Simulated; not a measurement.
A nudged elastic band was laid between two geometries of ClH + H4Sn (7 atoms, charge 0, multiplicity 1).

Theory: RKS PBE0-D4/def2-SVP.

| Item | Value |
| --- | --- |
| movable images | 5 |
| climbing image | yes |
| spring | 5.0 eV/Å² |
| optimiser | quadratic models (default) |
| start path | through a guess of the saddle point |
| force threshold | 0.05 eV/Å |
| iteration limit | 60 |
| end points | relaxed |

Initial state:

```xyz
7
Properties=species:S:1:pos:R:3
Sn 0.311 0.000 -0.150
H 0.311 0.000 1.566
H 1.939 0.000 -0.681
H -0.474 1.406 -0.719
H -0.474 -1.406 -0.719
Cl -3.109 0.000 1.596
H -2.109 0.000 2.405
```

Final state:

```xyz
7
Properties=species:S:1:pos:R:3
Sn -0.417 0.000 -0.758
H -0.087 0.000 3.515
H 0.926 0.000 0.295
H -0.517 1.420 -1.700
H -0.517 -1.420 -1.700
Cl -2.330 0.000 0.629
H -0.664 0.000 3.017
```

Q: What changes between the two ends?

A: Bonds broken: Sn1–H2, Cl6–H7. Bonds formed: Sn1–Cl6, H2–H7. ClH + H4Sn becomes ClH3Sn + H2.

Q: Give the energies along the band, and the barrier.

A: It converged. The highest image is number 2 of 0 to 6, 117.2 kJ/mol above the first end and 176.4 kJ/mol above the last; the last end lies 59.2 kJ/mol below the first. A vibrational analysis at the climbing image gives one clearly imaginary mode, 1011i cm⁻¹: a first-order saddle point. The orbitals stay closed-shell, which can raise the energy where a bond breaks towards radicals; this wasn't checked here.

```csv
image,path coordinate (Å),energy (kJ/mol),Sn1–H2 (Å),Cl6–H7 (Å),Sn1–Cl6 (Å)
0,0.00,0.0,1.72,1.29,3.84
1,0.94,10.7,1.74,1.31,3.40
2,1.88,117.2,2.00,1.69,2.77
3,2.60,30.7,2.44,2.11,2.47
4,3.32,-33.2,2.97,2.39,2.38
5,4.04,-56.2,3.61,2.68,2.37
6,4.76,-59.2,4.29,2.91,2.36
```

Q: What is the geometry of the highest image?

A: 
```xyz
7
Properties=species:S:1:pos:R:3
Sn -0.192 0.000 -0.128
H -0.036 0.000 1.861
H 1.536 0.000 -0.027
H -0.691 1.480 -0.798
H -0.691 -1.480 -0.798
Cl -2.560 0.000 1.309
H -0.973 0.000 1.878
```

Q: What are the harmonic wavenumbers there?

A: 1011i, 43, 260, 488, 545, 668, 727, 746, 949, 1020, 1395, 1878, 1969, 1998, 2097 cm⁻¹.

Time of the run: 91 s on 1 thread of AMD EPYC 9R45 96-Core Processor (Zen 5), with other jobs on the host, peak memory 0.16 GiB.
